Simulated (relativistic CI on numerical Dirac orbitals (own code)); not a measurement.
**Cn52+: computed level list**

These numbers are calculated, not measured: Dirac-Coulomb-Breit CI, KLI orbitals optimised for each configuration, a model potential for QED, unscaled Slater integrals (own radial code, finite nucleus).

Configuration list (outside the closed core [Ar] 3d10 4s2): 4p6 4d10 4f14, 4p6 4d10 4f13 5s, 4p6 4d10 4f12 5s2, 4p6 4d10 4f13 5p, 4p6 4d10 4f12 5s 5p, 4p6 4d9 4f14 5s, 4p6 4d10 4f13 5d, 4p6 4d9 4f13 5s2, 4p6 4d10 4f12 5s 5d, 4p6 4d10 4f12 5p2, 4p6 4d10 4f13 5f, 4p6 4d9 4f13 5s 5p, 4p6 4d9 4f14 5p, 4p6 4d10 4f12 5p 5d, 4p6 4d10 4f13 6s, 4p6 4d8 4f14 5s2, 4p6 4d10 4f13 5g, 4p6 4d9 4f13 5s 5d, 4p6 4d9 4f13 5p2, 4p6 4d10 4f12 5d2, 4p5 4d10 4f13 5s2, 4p6 4d9 4f14 5d, 4p6 4d10 4f13 6p, 4p5 4d10 4f14 5s, 4p6 4d8 4f14 5s 5p, 4p6 4d9 4f13 5p 5d, 4p6 4d10 4f13 6d, 4p5 4d10 4f13 5s 5p, 4p6 4d9 4f14 5f, 4p6 4d10 4f13 6f, 4p6 4d8 4f14 5s 5d, 4p6 4d8 4f14 5p2, 4p6 4d9 4f13 5d2, 4p6 4d10 4f13 7s, 4p5 4d9 4f14 5s2, 4p6 4d9 4f14 6s. Levels of other configurations are missing.

```tsv
No.	Configuration	Term	J	E (eV)	%	Next component (%)	Landé g
41	4p6 4d9 4f14 5s	1D	2	936.25	58	41 3D	1.058
42	4p6 4d10 4f12 5s 5p	3D°	1	941.74	40	21 3P°	0.928
43	4p6 4d10 4f12 5s 5p	3D°	3	941.80	27	27 3F°	1.178
44	4p6 4d10 4f12 5s 5p	3F°	2	941.91	25	22 1D°	1.087
45	4p6 4d10 4f12 5s 5p	3P°	0	947.44	62	33 5D°	
46	4p6 4d10 4f12 5s 5p	3P°	1	955.37	41	18 5D°	1.369
47	4p6 4d10 4f12 5s 5p	5I°	5	960.66	27	21 5H°	1.017
48	4p6 4d10 4f12 5s 5p	3G°	4	963.00	24	15 3H°	1.031
49	4p6 4d10 4f12 5s 5p	5G°	3	963.83	29	24 5F°	1.085
50	4p6 4d10 4f12 5s 5p	5I°	6	968.27	30	30 3I°	1.072
51	4p6 4d10 4f12 5s 5p	3H°	5	968.73	27	21 3I°	1.038
52	4p6 4d10 4f12 5s 5p	3G°	4	969.52	29	20 3H°	0.972
53	4p6 4d10 4f13 5d	3P°	2	969.68	26	14 4p6 4d10 4f12 5s 5p 5F°	1.231
54	4p6 4d10 4f13 5d	3P°	2	970.45	32	15 3D°	1.226
55	4p6 4d10 4f12 5s 5p	3G°	5	971.34	28	20 3H°	1.093
56	4p6 4d10 4f12 5s 5p	3F°	4	971.43	22	20 1G°	1.033
57	4p6 4d10 4f12 5s 5p	3G°	3	972.05	25	17 3F°	0.983
58	4p6 4d10 4f12 5s 5p	3F°	3	972.14	27	25 3G°	1.072
59	4p6 4d10 4f12 5s 5p	5G°	4	972.30	29	26 3G°	1.148
60	4p6 4d10 4f12 5s 5p	3K°	6	973.18	39	31 3I°	0.993
61	4p6 4d10 4f12 5s 5p	3F°	2	973.93	29	23 3D°	1.066
62	4p6 4d10 4f13 5d	3H°	5	974.42	46	38 1H°	1.026
63	4p6 4d10 4f12 5s 5p	5D°	1	975.40	42	28 5P°	1.621
64	4p6 4d10 4f13 5d	3F°	3	976.55	35	32 3D°	1.125
65	4p6 4d10 4f13 5d	3G°	4	978.53	43	24 3F°	1.065
66	4p6 4d10 4f12 5s 5p	3D°	3	979.79	28	20 5D°	1.213
67	4p6 4d10 4f12 5s 5p	3D°	2	979.83	25	15 5G°	1.118
68	4p6 4d10 4f12 5s 5p	3P°	1	980.42	33	20 3D°	1.105
69	4p6 4d10 4f12 5s 5p	3K°	7	980.59	38	30 3I°	1.049
70	4p6 4d10 4f12 5s 5p	3H°	6	980.96	38	28 3K°	1.025
71	4p6 4d10 4f12 5s 5p	3I°	5	982.11	34	28 1H°	0.955
72	4p6 4d10 4f12 5s 5p	3P°	0	984.50	49	28 5D°	
73	4p6 4d10 4f12 5s 5p	3D°	1	984.82	48	21 5P°	1.226
74	4p6 4d10 4f12 5s 5p	5D°	2	984.84	36	28 3P°	1.422
75	4p6 4d10 4f12 5s 5p	5I°	4	999.97	39	30 3H°	0.784
76	4p6 4d10 4f12 5s 5p	3F°	2	1007.41	34	21 5G°	0.841
77	4p6 4d10 4f12 5s 5p	3I°	5	1007.92	36	21 3H°	0.947
78	4p6 4d10 4f12 5s 5p	3H°	4	1008.97	23	19 3G°	0.942
79	4p6 4d10 4f12 5s 5p	3G°	3	1009.00	42	27 5H°	0.744
80	4p6 4d10 4f13 5d	3H°	4	1012.39	79	11 1G°	0.834
81	4p6 4d10 4f13 5d	3D°	1	1012.43	42	35 3P°	0.926
82	4p6 4d10 4f13 5d	3F°	2	1012.86	47	24 1D°	0.882
83	4p6 4d10 4f12 5s 5p	3F°	3	1014.91	24	20 3G°	1.028
84	4p6 4d10 4f12 5s 5p	3D°	1	1016.47	40	19 5F°	0.730
85	4p6 4d10 4f12 5s 5p	3F°	2	1016.63	19	16 1D°	1.000
86	4p6 4d10 4f13 5d	3G°	3	1017.24	62	19 1F°	0.842
87	4p6 4d10 4f13 5d	3H°	6	1022.34	100		1.159
88	4p6 4d10 4f13 5d	1D°	2	1022.94	58	25 3P°	1.113
89	4p6 4d10 4f12 5s 5p	3P°	0	1024.61	71	23 5D°	
90	4p6 4d10 4f13 5d	3F°	4	1026.25	63	34 1G°	1.151
91	4p6 4d10 4f13 5d	3D°	3	1026.29	47	45 1F°	1.147
92	4p6 4d10 4f13 5d	1P°	1	1026.80	80	17 3P°	1.068
93	4p6 4d10 4f13 5d	3G°	5	1027.05	83	17 1H°	1.158
94	4p6 4d10 4f12 5s 5p	3P°	1	1032.70	45	20 1P°	1.320
95	4p6 4d9 4f14 5p	3P°	2	1049.06	47	33 3D°	1.282
96	4p6 4d9 4f14 5p	3F°	3	1049.32	44	33 1F°	1.099
97	4p6 4d10 4f12 5p2	3H	6	1050.70	40	17 5G	1.144
98	4p6 4d10 4f12 5p2	3F	4	1052.81	31	17 3G	1.134
99	4p6 4d10 4f13 5d	3P°	0	1056.54	100		
100	4p6 4d10 4f13 5d	3D°	1	1059.93	52	43 3P°	0.946
101	4p6 4d10 4f12 5p2	3F	2	1061.12	25	20 1D	1.084
102	4p6 4d10 4f13 5d	3H°	5	1061.23	50	43 1H°	1.023
103	4p6 4d9 4f14 5s	3D	1	1062.32	100		0.486
104	4p6 4d10 4f13 5d	3D°	2	1062.51	50	32 3F°	1.009
105	4p6 4d9 4f14 5s	3D	2	1063.47	59	41 1D	1.087
106	4p6 4d10 4f13 5d	3F°	3	1064.30	50	22 3G°	1.013
107	4p6 4d10 4f13 5d	3G°	4	1064.89	52	30 1G°	1.023
108	4p6 4d10 4f12 5p2	3P	0	1074.66	60	21 5D	
109	4p6 4d10 4f12 5p2	3H	5	1088.42	32	16 5I	1.024
110	4p6 4d10 4f12 5p2	3H	4	1091.21	22	21 3F	1.032
```

Energies count from the lowest computed level; ° marks odd parity.

The mean weight of the leading LS term, summed over parents, in these 70 levels is 43 %, and that of the leading jj configuration (from the same eigenvectors) 95 %, so jj coupling describes them better and the LS labels are nominal.

At this charge energies of transitions that change n are usually good to better than 1 %, and those within a shell (Δn = 0) to a few per cent.

LS names give the leading component of a level, which can be under half, so a name can repeat, a term be missing and a line seem to break the LS rules.

The calculation behind this took 6.6 s of wall time on one thread (processor not recorded).
